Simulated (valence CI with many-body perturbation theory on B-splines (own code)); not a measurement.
# Cm46+: M1 decay

Computed by valence CI with perturbative core correlation (CI+MBPT): four valence electrons over a frozen Dirac-Fock core [Kr] 4d10, a basis of 7 s, 7 p, 7 d, 7 f, 4 g, 2 h functions for each j, with the one-electron correlation potential Σ1, the two-electron term Σ2, the three-electron term Σ3, Breit, model QED; selected CI, second order for the rest, scaled by the run's own slope (own B-spline code, finite nucleus).

The last digits are not significant, and no measured levels were compared; by estimate large intervals hold to a few tenths of a per cent, small ones and those within an open d or f shell to about a per cent. Excitations out of the core, of the other parity, are not computed and may begin above about 264 eV (a cautious bound); beyond it only levels of the ground parity were kept, without lifetimes.

Lines 51 to 100 of 120 in falling wavelength, among levels below 263.50 eV, chosen from the decays that carry over 1 % of a level's rate. Wavelengths and rates use the calculated energies. Weak lines are less certain than strong ones. Lines between different terms over intervals too small for the method are left out, as are lines whose strength nearly cancels.

Levels are named by their leading jj configuration (3d3/2^4 stands for four electrons in 3d with j = 3/2), which in mixed levels can hold well under half, so a name can repeat and another be missing. Letters in brackets count levels of one name in rising energy.

| λ vac (nm) | Upper | Lower | Type | A (s⁻¹) | Branch % |
| --- | --- | --- | --- | --- | --- |
| 80.97 | (4f5/2^2 4f7/2^2) J=3 [a] | (4f5/2^3 4f7/2) J=2 [b] | M1 | 5.89e+03 | 6.6 |
| 80.46 | (4f5/2^3 4f7/2) J=2 [a] | (4f5/2^4) J=2 | M1 | 2.63e+04 | 99.8 |
| 79.34 | (4f5/2^2 4f7/2^2) J=7 [a] | (4f5/2^3 4f7/2) J=6 [a] | M1 | 3.99e+04 | 63.0 |
| 78.83 | (4f5/2^2 4f7/2^2) J=4 [b] | (4f5/2^3 4f7/2) J=5 [b] | M1 | 5.89e+03 | 10.3 |
| 78.24 | (4f5/2^2 4f7/2^2) J=8 [a] | (4f5/2^3 4f7/2) J=7 | M1 | 1.73e+04 | 31.8 |
| 76.86 | (4f5/2^3 4f7/2) J=3 [b] | (4f5/2^4) J=2 | M1 | 5.94e+04 | 92.9 |
| 76.51 | (4f5/2^2 4f7/2^2) J=2 [a] | (4f5/2^3 4f7/2) J=3 [b] | M1 | 1.78e+04 | 17.6 |
| 75.77 | (4f5/2^2 4f7/2^2) J=4 [a] | (4f5/2^3 4f7/2) J=3 [a] | M1 | 2.69e+04 | 20.6 |
| 75.63 | (4f5/2^2 4f7/2^2) J=1 [a] | (4f5/2^3 4f7/2) J=2 [b] | M1 | 3.30e+04 | 48.2 |
| 75.56 | (4f5/2^3 4f7/2) J=5 [c] | (4f5/2^3 4f7/2) J=6 [a] | M1 | 1.08e+03 | 8.1 |
| 75.44 | (4f5/2^2 4f7/2^2) J=5 [b] | (4f5/2^3 4f7/2) J=5 [b] | M1 | 2.20e+04 | 47.6 |
| 75.14 | (4f5/2^2 4f7/2^2) J=3 [a] | (4f5/2^3 4f7/2) J=3 [b] | M1 | 1.01e+03 | 1.1 |
| 73.58 | (4f5/2^2 4f7/2^2) J=6 [b] | (4f5/2^3 4f7/2) J=5 [b] | M1 | 1.85e+04 | 50.4 |
| 73.15 | (4f5/2^3 4f7/2) J=2 [c] | (4f5/2^3 4f7/2) J=1 [a] | M1 | 4.68e+02 | 2.3 |
| 72.39 | (4f5/2^2 4f7/2^2) J=2 [b] | (4f5/2^3 4f7/2) J=2 [b] | M1 | 4.37e+04 | 57.0 |
| 71.99 | (4f5/2^2 4f7/2^2) J=3 [a] | (4f5/2^3 4f7/2) J=2 [a] | M1 | 4.86e+04 | 54.1 |
| 71.60 | (4f5/2^2 4f7/2^2) J=2 [a] | (4f5/2^3 4f7/2) J=3 [a] | M1 | 1.82e+04 | 18.0 |
| 71.59 | (4f5/2^3 4f7/2) J=2 [b] | (4f5/2^4) J=2 | M1 | 1.04e+04 | 98.4 |
| 70.39 | (4f5/2^2 4f7/2^2) J=3 [a] | (4f5/2^3 4f7/2) J=3 [a] | M1 | 2.98e+04 | 33.2 |
| 69.87 | (4f5/2^3 4f7/2) J=5 [c] | (4f5/2^3 4f7/2) J=4 [a] | M1 | 4.66e+03 | 35.0 |
| 68.95 | (4f5/2^2 4f7/2^2) J=6 [a] | (4f5/2^3 4f7/2) J=5 [a] | M1 | 1.06e+05 | 92.0 |
| 68.35 | (4f5/2^3 4f7/2) J=4 [a] | (4f5/2^4) J=4 | M1 | 5.22e+04 | 99.5 |
| 67.69 | (4f5/2^2 4f7/2^2) J=2 [b] | (4f5/2^3 4f7/2) J=3 [b] | M1 | 9.31e+03 | 12.2 |
| 67.37 | (4f5/2^3 4f7/2) J=3 [c] | (4f5/2^3 4f7/2) J=4 [a] | M1 | 2.46e+02 | 2.0 |
| 66.83 | (4f5/2^2 4f7/2^2) J=5 [a] | (4f5/2^3 4f7/2) J=6 [a] | M1 | 3.20e+03 | 3.6 |
| 66.17 | (4f5/2^3 4f7/2) J=4 [c] | (4f5/2^3 4f7/2) J=5 [a] | M1 | 3.01e+02 | 1.9 |
| 65.38 | (4f5/2^2 4f7/2^2) J=2 [a] | (4f5/2^3 4f7/2) J=1 [a] | M1 | 6.31e+04 | 62.6 |
| 65.12 | (4f5/2^2 4f7/2^2) J=2 [b] | (4f5/2^3 4f7/2) J=2 [a] | M1 | 2.18e+04 | 28.4 |
| 65.01 | (4f5/2^2 4f7/2^2) J=9 | (4f5/2^3 4f7/2) J=8 | M1 | 4.37e+04 | 99.5 |
| 64.93 | (4f5/2^2 4f7/2^2) J=2 [c] | (4f5/2^3 4f7/2) J=2 [b] | M1 | 7.51e+03 | 7.5 |
| 64.58 | (4f5/2^2 4f7/2^2) J=4 [b] | (4f5/2^3 4f7/2) J=3 [b] | M1 | 1.38e+04 | 24.1 |
| 64.58 | (4f5/2^2 4f7/2^2) J=4 [a] | (4f5/2^3 4f7/2) J=4 [a] | M1 | 7.26e+04 | 55.6 |
| 62.34 | (4f5/2^2 4f7/2^2) J=5 [a] | (4f5/2^3 4f7/2) J=4 [a] | M1 | 5.49e+04 | 61.5 |
| 61.94 | (4f5/2^3 4f7/2) J=6 [b] | (4f5/2^3 4f7/2) J=5 [a] | M1 | 4.06e+03 | 53.2 |
| 61.42 | (4f5/2^2 4f7/2^2) J=8 [b] | (4f5/2^3 4f7/2) J=7 | M1 | 2.20e+04 | 95.9 |
| 61.12 | (4f5/2^2 4f7/2^2) J=2 [c] | (4f5/2^3 4f7/2) J=3 [b] | M1 | 2.11e+04 | 21.0 |
| 61.04 | (4f5/2^2 4f7/2^2) J=4 [b] | (4f5/2^3 4f7/2) J=3 [a] | M1 | 2.00e+04 | 34.9 |
| 60.95 | (4f5/2^2 4f7/2^2) J=1 [a] | (4f5/2^3 4f7/2) J=1 [a] | M1 | 3.49e+04 | 51.0 |
| 60.63 | (4f5/2^2 4f7/2^2) J=3 [a] | (4f5/2^3 4f7/2) J=4 [a] | M1 | 3.82e+03 | 4.3 |
| 60.20 | (4f5/2^2 4f7/2^2) J=3 [b] | (4f5/2^3 4f7/2) J=2 [b] | M1 | 6.72e+03 | 17.6 |
| 59.11 | (4f5/2^3 4f7/2) J=3 [a] | (4f5/2^4) J=4 | M1 | 1.76e+04 | 81.5 |
| 59.02 | (4f5/2^2 4f7/2^2) J=2 [c] | (4f5/2^3 4f7/2) J=2 [a] | M1 | 3.11e+04 | 30.9 |
| 57.94 | (4f5/2^2 4f7/2^2) J=2 [c] | (4f5/2^3 4f7/2) J=3 [a] | M1 | 2.68e+04 | 26.6 |
| 57.94 | (4f5/2^3 4f7/2) J=5 [c] | (4f5/2^3 4f7/2) J=5 [a] | M1 | 2.82e+03 | 21.2 |
| 57.01 | (4f5/2^2 4f7/2^2) J=6 [b] | (4f5/2^3 4f7/2) J=7 | M1 | 4.71e+02 | 1.3 |
| 56.91 | (4f5/2^2 4f7/2^2) J=3 [b] | (4f5/2^3 4f7/2) J=3 [b] | M1 | 5.85e+03 | 15.4 |
| 56.13 | (4f5/2^3 4f7/2) J=3 [b] | (4f5/2^4) J=4 | M1 | 4.47e+03 | 7.0 |
| 55.70 | (4f5/2^2 4f7/2^2) J=7 [b] | (4f5/2^3 4f7/2) J=8 | M1 | 1.48e+04 | 46.5 |
| 55.13 | (4f5/2^2 4f7/2^2) J=0 [a] | (4f5/2^3 4f7/2) J=1 [a] | M1 | 2.11e+04 | 89.9 |
| 55.09 | (4f5/2^2 4f7/2^2) J=3 [b] | (4f5/2^3 4f7/2) J=2 [a] | M1 | 7.94e+03 | 20.8 |

Timing: the run behind this needed 2.6 min (wall time) on one thread of Intel Xeon at 2.3 GHz. The host was shared with other jobs, which can slow a run.
